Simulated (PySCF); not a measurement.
A GIAO shielding run with PySCF 2.14.0 with density-fitted response routines (density fitting, non-relativistic, gas phase) on `[Si@H](C#CC)(Cl)[C@H](C)OC`, C₆H₁₁ClOSi:

```
$ OMP_NUM_THREADS=1 python probes_run.py task.json out

{"job": {"kind": "nmr", "xc": "PBE0", "basis": "pcSseg-1"}, "charge": 0, "multiplicity": 1}
C      4.249298     0.741133    -0.087670
C      2.909990     0.491964    -0.566126
C      1.790080     0.285319    -0.963251
Si     0.081785    -0.062674    -1.572803
Cl     0.031764    -1.919852    -2.357478
C     -1.109472     0.020907    -0.068447
C     -0.849769    -1.056790     0.982706
O     -2.393084    -0.082274    -0.673538
C     -3.476868     0.243597     0.155244
H      4.214565     1.190187     0.904594
H      4.802599    -0.195997    -0.033350
H      4.766011     1.419320    -0.766146
H     -0.336834     0.903035    -2.584599
H     -1.027238     1.006667     0.418979
H     -1.016714    -2.041948     0.552221
H     -1.501598    -0.938864     1.847179
H      0.182419    -0.990155     1.318986
H     -3.633082    -0.503825     0.941016
H     -3.331789     1.225139     0.624903
H     -4.357212     0.275790    -0.485155
```

Hardware: 1 thread of an Arm Neoverse V1, shared host. The job also computes population analyses, field gradients.

**Question.** How large is the calculation?

**Answer.** 86 electrons, 222 basis functions and 1195 auxiliary functions.

**Question.** How long does it take, and how much memory does it need?

**Answer.** 46 s of wall time, with 14 SCF cycles and 5 response iterations; peak memory 0.93 GiB. Times on a shared host scatter by some tens of per cent.
